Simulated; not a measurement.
The numbers below are computed, except where a source is named.
Orbital eigenvalues (eV) of the berkelium ion Bk61+, [Kr], of relativity; Dirac values are averaged over j with weights 2j + 1. Spin-unpolarised spherical Kohn-Sham, LDA (Slater exchange, Perdew-Wang correlation), point nucleus unless stated (finite: rms radius 5.8153 fm), a radial shooting solver on a logarithmic mesh with Libxc functionals. A level marked "c x" has the speed of light scaled by that factor and shares open shells by 2j + 1; other Dirac levels either fill j = l - 1/2 first or share by 2j + 1.

| shell | non-rel. |
|---|---|
| 1s | -115660 |
| 2s | -23213 |
| 2p | -22624 |
| 3s | -8416.9 |
| 3p | -8138.4 |
| 3d | -7629.8 |
| 4s | -4199.4 |
| 4p | -4071.5 |
| 4d (empty) | -3846.5 |
| 5s (empty) | -2513.1 |

Give the values at the level "Dirac, c x 3".

Answer. 
shell       Dirac, c x 3  change of magnitude (%)
1s               -117320                    +1.43
2s                -23665                    +1.95
2p                -22793                    +0.75
3s               -8542.7                    +1.49
3p               -8193.7                    +0.68
3d               -7633.1                    +0.04
4s               -4246.6                    +1.12
4p               -4093.6                    +0.54
4d (empty)       -3850.4                    +0.10
5s (empty)       -2535.6                    +0.90

Cost: of two timed runs behind this, the shorter took 0.06 s of wall time and the longer 0.09 s, on one thread (processor not recorded).
